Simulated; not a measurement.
Reactions of CH6BFGe (`[BH2][GeH]([CH3])[F]`).

Gas-phase electronic energies from the program, PBE0-D4/def2-TZVP geometries. CCSD(T)/CBS is the MP2 limit (def2-TZVPP, def2-QZVPP) plus CCSD(T) − MP2 in def2-TZVPP, frozen cores. This one scheme is used for every species, atoms too. Open shells (•) are unrestricted, without spin–orbit coupling. Spin–orbit coupling would lower the free atoms: a little for B, C, F; clearly for Ge. For Ge outer-core shells are correlated without core-valence functions, so the limit isn't a true one: a few kJ/mol of doubt a bond, and 10 to 20 or more in all where bonds break to atoms. Scalar relativity is left out up to krypton. One conformer a species, not always the lowest.

```
                                                                             reaction  CCSD/CBS(def2) (kJ/mol)
                         `[BH2][GeH]([CH3])[F]` + H₂O → `[BH2][GeH]([CH3])[OH]` + H–F                       39
                     `[BH2][GeH]([CH3])[F]` + `CB(O)S` → `CSB(C)O` + `[BH2][GeH2][F]`                       51
`[BH2][GeH]([CH3])[F]` + `[OH][Al]([OH])[F]` → `B[O][Al]([OH])[F]` + `[CH3][GeH2][F]`                     -151
                    `[BH2][GeH]([CH3])[F]` + `N=C=O` → `[CH3][GeH]([F])[N]=C=O` + BH₃                      -70
                                        `[BH2][GeH]([CH3])[F]` → BH₃ + `[CH3][Ge][F]`                       95
                                   `[BH2][GeH]([CH3])[F]` → B• + C• + F• + Ge• + 6 H•                     3342
                     `[BH2][GeH]([CH3])[F]` + `CC(C)N` → `BCC(C)N` + `[CH3][GeH2][F]`                       -9
                         `[BH2][GeH]([CH3])[F]` + `BN` → `B[NH][GeH]([CH3])[F]` + BH₃                      -29
                                           `[BH2][GeH]([CH3])[F]` → `BC` + `[F][GeH]`                       95
                        `[BH2][GeH]([CH3])[F]` + `C#C` → `C#[C][GeH]([CH3])[F]` + BH₃                      -30
```

Q: Give the CCSD(T)/CBS values in the same order. (Estimate.)

A: the program gave: 37, 50, -150, -68, 97, 3378, -10, -29, 98, -31 kJ/mol.

Largest T1 diagnostic: 0.018, for `N=C=O`.

Wall-clock times of runs on species here (2 to 15 atoms): PBE0-D4/def2-TZVPP single point (22 runs), 0.15 to 4.1 s each; PBE0-D4/def2-TZVP relaxation (22 runs), 0.76 s to 2.7 min each; MP2/def2-QZVPP single point (14 runs), 11 to 43 s each; PBE0-D4/def2-TZVP vibrational analysis (19 runs), 0.8 s to 4.8 min each. They ran on 2 to 4 threads of various AMD EPYC and Arm Neoverse processors (where recorded). Some hosts were shared, and the program was a development build.
